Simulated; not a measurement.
## Telling isomers of C2H6AlCl apart by their spectra

These gas-phase data were calculated for one isomer of C2H6AlCl at B3LYP-D3(BJ)/6-311G** (harmonic, unscaled wavenumbers; equilibrium rotational constants with average atomic masses):

* rotational constants: 4.837, 3.064, 1.92 GHz
* all wavenumbers above 1500 cm⁻¹: 3098, 3097, 3079, 3078, 3016, 3015
* dipole moment: 2.24 D (PBE0/def2-TZVPD)

Candidates:

(1) `C[CH2][AlH][Cl]`, a singlet
(2) `[CH3][Al]([CH3])[Cl]`, a singlet

**Question.** Assign the data to one candidate and say why.

**Answer.** Candidate (2). No mode falls between 1700 and 2050 cm⁻¹, where the Al–H stretch of (1) would stand.

The same quantities for all candidates:

|  | rotational constants (GHz) | wavenumbers above 1500 cm⁻¹ | dipole (D) | E above the lowest, B3LYP-D3(BJ)/6-311G** (kcal/mol) |
| --- | --- | --- | --- | --- |
| (1) | 7.245, 2.435, 1.864 | 3091, 3079, 3023, 3014, 2989, 1968, 1510, 1502 | 2.04 | 15.0 |
| (2) | 4.837, 3.064, 1.92 | 3098, 3097, 3079, 3078, 3016, 3015 | 2.24 | 0.0 |

Harmonic stretches to hydrogen usually lie a few per cent above observed fundamentals. Each candidate is one conformer. Programs: an electronic-structure code.

Time and hardware: 7 timed runs behind this (inputs of 10 atoms) needed 7.2 s to 1.7 min of wall time each (median 23 s), on 2 threads of Arm Neoverse V1. Launch command: `dft run input.yaml --threads 2 --pin off --max-ram 4350MiB --events-out events.jsonl --progress --plain --runs-dir runs`. The hosts were shared, and the program was a development build.
